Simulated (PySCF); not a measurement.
These 7 structures share the formula C7H10. Level of theory: PySCF, PBE0-D3(BJ)/def2-SVP geometry optimisation, gas phase. Energies are electronic, without zero-point or thermal terms, for one conformer each. No frequencies were run at this level. Point groups hold within 0.08 Å.

Question: Order them by energy at this level, lowest first, and give relative energies in kcal/mol.
A. `[CH:1]#[C:2][CH:3]1[CH2:4][CH2:5][CH2:6][CH2:7]1` with C2–C3–C4–C5 119°, C3–C4–C5–C6 29°, C4–C5–C6–C7 -43°, C5–C6–C7–C3 39° (cyclopentylacetylene)
B. 1-methyl-1,4-cyclohexadiene, `C1CC=C(C)CC=1`
C. `[CH2:1]=[CH:2]/[CH:3]=[CH:4]/[C:5](=[CH2:6])[CH3:7]` with C1–C2–C3–C4 180°, C3–C4–C5–C6 180°
D. `C=C1CC/C1=C\C`
E. `C1=C[C@H]2CC[C@@H]1C2`
F. `[CH2:1]=[CH:2][C:3]([CH:4]=[CH2:5])=[CH:6][CH3:7]` with C1–C2–C3–C4 10°, C2–C3–C4–C5 -139° (3-ethylidene-1,4-pentadiene)
G. `C=C1CC/C1=C/C`

Answer: B (0.0), E (0.1), C (21.6), D (25.7), G (26.6), F (28.1), A (28.3).

As drawn, the lowest has a C=C bond outside aromatic rings, which the highest lacks; the highest has a C≡C bond, which the lowest lacks. Neighbours under 2.5 kcal/mol apart (CC1=CCC=CC1 and C1=C[C@H]2CC[C@@H]1C2; C=C1CC/C1=C\C and C=C1CC/C1=C/C; C=C1CC/C1=C/C and C=CC(C=C)=CC; C=CC(C=C)=CC and C#CC1CCCC1) can change places with a better method, another conformer or zero-point energy. C=C1CC/C1=C\C and C=C1CC/C1=C/C are stereoisomers, 0.9 kcal/mol apart in the conformers taken.

| SMILES | E (Eh) | E rel (kcal/mol) | dipole (D) | point group | A, B, C (MHz) |
| --- | --- | --- | --- | --- | --- |
| CC1=CCC=CC1 | -272.22558 | 0.0 | 0.24 | Cs | 4855, 2382, 1646 |
| C1=C[C@H]2CC[C@@H]1C2 | -272.22540 | 0.1 | 0.32 | Cs | 3957, 3452, 3032 |
| C=C/C=C/C(=C)C | -272.19120 | 21.6 | 0.31 | Cs | 7578, 1181, 1028 |
| C=C1CC/C1=C\C | -272.18465 | 25.7 | 0.65 | Cs | 4755, 1940, 1415 |
| C=C1CC/C1=C/C | -272.18325 | 26.6 | 0.35 | – | 4139, 2239, 1496 |
| C=CC(C=C)=CC | -272.18074 | 28.1 | 0.68 | C1 | 2845, 2371, 1339 |
| C#CC1CCCC1 | -272.18050 | 28.3 | 0.93 | C1 | 5737, 1845, 1581 |

How do the relative energies change in single points at PBE0/pcSseg-1 (no added dispersion term) on the same geometries?

```
               SMILES  PBE0-D3(BJ)/def2-SVP (kcal/mol)  PBE0/pcSseg-1 (kcal/mol)  shift
          CC1=CCC=CC1                              0.0                       0.0    0.0
C1=C[C@H]2CC[C@@H]1C2                              0.1                       1.5   +1.4
       C=C/C=C/C(=C)C                             21.6                      18.7   -2.9
        C=C1CC/C1=C\C                             25.7                      24.8   -0.9
        C=C1CC/C1=C/C                             26.6                      25.8   -0.8
         C=CC(C=C)=CC                             28.1                      25.6   -2.5
           C#CC1CCCC1                             28.3                      26.6   -1.7
```

Each column counts from its own lowest isomer. The lowest isomer stays, but the order above it changes; the largest shift is 2.9 kcal/mol.

As an exercise, what shares would exp(−E/RT) give at 1000 K from these electronic energies alone (no entropy, no degeneracies)?

RT = 1.987 kcal/mol: CC1=CCC=CC1 51.4 %, C1=C[C@H]2CC[C@@H]1C2 48.6 %, C=C/C=C/C(=C)C under 0.1 %, C=C1CC/C1=C\C under 0.1 %, C=C1CC/C1=C/C under 0.1 %, C=CC(C=C)=CC under 0.1 %, C#CC1CCCC1 under 0.1 %.

Wall-clock times with 17 atoms in the input: PBE0/pcSseg-1 NMR shielding (7 runs), 17 to 32 s each; PBE0-D3(BJ)/def2-SVP geometry optimisation (7 runs), 32 to 82 s each. They ran on one thread (processor not recorded). Each time covers all that its run computed.
